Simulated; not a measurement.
Rf III, 102 electrons, occupied as [Rn] 5f14 6d2 (not the ground configuration).

Method: Dirac Kohn-Sham, LDA (Slater exchange, Perdew-Wang correlation), spin-unpolarised, spherical densities, point nucleus; open shells fill j = l - 1/2 first; computed with a radial shooting solver on a logarithmic mesh with Libxc functionals.

Energy parts (hartree):
part                        energy
total                  -38759.2147
kinetic                 51990.4078
electron-nucleus      -104261.1018
Hartree                 14098.9490
exchange-correlation     -587.4697

Orbitals (lengths in bohr, moments of r in powers of bohr; r(max) is where P^2 peaks):
orbital,occ.,eigenvalue (hartree),<r^4>,r(max),small-component weight
1s1/2,2,-5794.859,9.774e-08,0.006313,1.72e-01
2s1/2,2,-1137.327,0.00001237,0.03965,4.16e-02
2p1/2,2,-1100.068,6.787e-06,0.02711,4.17e-02
2p3/2,4,-835.3680,0.00001647,0.03778,3.31e-02
3s1/2,2,-298.2025,0.0004418,0.1131,1.45e-02
3p1/2,2,-281.4508,0.0003663,0.1038,1.45e-02
3p3/2,4,-218.5222,0.0006955,0.1247,1.19e-02
3d3/2,4,-193.6762,0.0004258,0.09487,1.18e-02
3d5/2,6,-182.0165,0.0005054,0.1002,1.12e-02
4s1/2,2,-81.61121,0.008492,0.2506,5.51e-03
4p1/2,2,-73.84565,0.008397,0.2456,5.40e-03
4p3/2,4,-56.45418,0.01474,0.2848,4.41e-03
4d3/2,4,-44.66521,0.01442,0.2709,4.19e-03
4d5/2,6,-41.66602,0.01664,0.2815,3.98e-03
4f5/2,6,-26.12001,0.01472,0.2328,3.63e-03
4f7/2,8,-25.26757,0.01574,0.2373,3.54e-03
5s1/2,2,-19.76786,0.1324,0.5052,1.98e-03
5p1/2,2,-16.49678,0.1506,0.5139,1.87e-03
5p3/2,4,-11.80631,0.2690,0.5905,1.48e-03
5d3/2,4,-7.14299,0.3955,0.6196,1.25e-03
5d5/2,6,-6.46077,0.4665,0.6429,1.16e-03
5f5/2,6,-1.24137,2.159,0.7357,6.92e-04
5f7/2,8,-1.13146,2.527,0.7516,6.56e-04
6s1/2,2,-3.38928,3.054,1.046,4.95e-04
6p1/2,2,-2.37816,4.742,1.125,4.03e-04
6p3/2,4,-1.62164,10.63,1.345,2.68e-04
6d3/2,2,-0.61941,59.27,1.812,1.15e-04
6d5/2,0,-0.57546,74.61,1.928,1.00e-04

The highest occupied level is 6d3/2 at -16.855 eV. The density falls to 0.001 e/bohr^3 at r = 3.84 bohr. Summed over all electrons, <r^2> = 55.86 bohr^2, which gives a Langevin (diamagnetic) susceptibility term of -44.2 x 10^-6 cm^3/mol.

Cost: the calculation behind this took 0.3 s of wall time on one thread (processor not recorded).
